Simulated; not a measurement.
Results of a calculation; reference values are marked as such.
N4+, 3 electrons, occupied as [He] 2s1. Code: a radial shooting solver on a logarithmic mesh with Libxc functionals. Model: non-relativistic Kohn-Sham, exchange-only LDA, spin-polarised, spherical densities, point nucleus; open shells are filled with parallel spins first.

Normalised radial functions P(r) = r R(r), r in bohr:

| r | 1s up | 1s down |
|---|---|---|
| 0.01181 | 0.3804 | 0.3804 |
| 0.01442 | 0.4563 | 0.4562 |
| 0.01747 | 0.5412 | 0.5412 |
| 0.02134 | 0.6434 | 0.6434 |
| 0.02607 | 0.7604 | 0.7604 |
| 0.03158 | 0.8867 | 0.8867 |
| 0.03858 | 1.0317 | 1.0317 |
| 0.04712 | 1.1877 | 1.1877 |
| 0.05755 | 1.3497 | 1.3498 |
| 0.06973 | 1.5038 | 1.5040 |
| 0.08517 | 1.6523 | 1.6526 |
| 0.104 | 1.7746 | 1.7750 |
| 0.1271 | 1.8542 | 1.8550 |
| 0.154 | 1.8748 | 1.8759 |
| 0.188 | 1.8240 | 1.8254 |
| 0.2297 | 1.6916 | 1.6932 |
| 0.2805 | 1.4807 | 1.4823 |
| 0.3399 | 1.2205 | 1.2215 |
| 0.4151 | 0.9194 | 0.9190 |
| 0.5071 | 0.6263 | 0.6239 |
| 0.6144 | 0.3866 | 0.3827 |
| 0.7504 | 0.2026 | 0.1985 |
| 0.9166 | 0.0888 | 0.0859 |
| 1.119 | 0.0313 | 0.0298 |
| 1.356 | 0.0089 | 0.0084 |
| 1.657 | 0.0018 | 0.0016 |
| 2.024 | 0.0002 | 0.0002 |
| 2.472 | 0.0000 | 0.0000 |
| 2.995 | 0.0000 | 0.0000 |
| 3.658 | 0.0000 | 0.0000 |

1s up: eigenvalue -474.07 eV, 0 radial nodes, <r> = 0.230 bohr, 90 % of the charge inside 0.412 bohr. 1s down: eigenvalue -472.52 eV, 0 radial nodes, <r> = 0.230 bohr, 90 % of the charge inside 0.411 bohr.

Cost: the calculation behind this took 0.06 s (wall time) on one thread of Arm Neoverse V2. The host was shared with other jobs, which can slow a run.
